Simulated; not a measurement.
Species: neutral polonium. Configuration: [Xe] 4f14 5d9 6s2 6p5 (not the ground configuration).

All-electron calculation, Dirac Kohn-Sham, LDA (Slater exchange, Perdew-Wang correlation), spin-unpolarised, spherical densities, finite nucleus; open shells fill j = l - 1/2 first; Fermi nuclear charge, rms radius 5.5628 fm. Program: a radial shooting solver on a logarithmic mesh with Libxc functionals.

Energy parts (hartree):
part                       energy
total                 -22227.6386
kinetic                26074.2258
electron-nucleus      -56416.2523
Hartree                 8509.2022
exchange-correlation    -394.8143

Orbitals (lengths in bohr, moments of r in powers of bohr; <r^-3> diverges for s and p1/2; r(max) is where P^2 peaks; r(90%) holds 90 % of the orbital's charge):
| orbital | occ. | eigenvalue (hartree) | <r^4> | r(90%) | r(max) | <r^-3> |
|---|---|---|---|---|---|---|
| 1s1/2 | 2 | -3416.548 | 3.146e-07 | 0.0286 | 0.009488 | - |
| 2s1/2 | 2 | -616.3572 | 0.00004459 | 0.102 | 0.05552 | - |
| 2p1/2 | 2 | -592.9702 | 0.00002608 | 0.0887 | 0.04041 | - |
| 2p3/2 | 4 | -502.8062 | 0.00004329 | 0.101 | 0.04837 | 25460 |
| 3s1/2 | 2 | -149.7222 | 0.001604 | 0.248 | 0.1563 | - |
| 3p1/2 | 2 | -139.0397 | 0.001381 | 0.240 | 0.1453 | - |
| 3p3/2 | 4 | -118.7863 | 0.002002 | 0.263 | 0.1613 | 6070 |
| 3d3/2 | 4 | -101.1493 | 0.001302 | 0.237 | 0.1249 | 1069 |
| 3d5/2 | 6 | -96.86809 | 0.001453 | 0.243 | 0.1293 | 863.4 |
| 4s1/2 | 2 | -34.94718 | 0.03458 | 0.531 | 0.3503 | - |
| 4p1/2 | 2 | -30.26757 | 0.03612 | 0.538 | 0.3472 | - |
| 4p3/2 | 4 | -25.23274 | 0.05143 | 0.587 | 0.3795 | 1516 |
| 4d3/2 | 4 | -17.58580 | 0.05799 | 0.607 | 0.3697 | 244.3 |
| 4d5/2 | 6 | -16.64588 | 0.06429 | 0.623 | 0.3794 | 192.4 |
| 4f5/2 | 6 | -6.68753 | 0.08877 | 0.672 | 0.3319 | 43.58 |
| 4f7/2 | 8 | -6.46749 | 0.09376 | 0.681 | 0.3364 | 41.20 |
| 5s1/2 | 2 | -6.49218 | 0.7613 | 1.15 | 0.7529 | - |
| 5p1/2 | 2 | -4.83068 | 0.9918 | 1.23 | 0.7848 | - |
| 5p3/2 | 4 | -3.81399 | 1.464 | 1.35 | 0.8599 | 302.9 |
| 5d3/2 | 4 | -1.45076 | 3.544 | 1.69 | 0.9756 | 35.17 |
| 5d5/2 | 5 | -1.31850 | 4.071 | 1.75 | 1.004 | 27.11 |
| 6s1/2 | 2 | -0.68936 | 30.74 | 2.90 | 1.752 | - |
| 6p1/2 | 2 | -0.32119 | 74.23 | 3.61 | 2.022 | - |
| 6p3/2 | 3 | -0.21737 | 137.2 | 4.21 | 2.299 | 28.77 |

The highest occupied level is 6p3/2 at -5.915 eV. The electron density at the nucleus is 3.203e+06 e/bohr^3.

The run behind this took 0.18 s of wall time on one thread (processor not recorded).
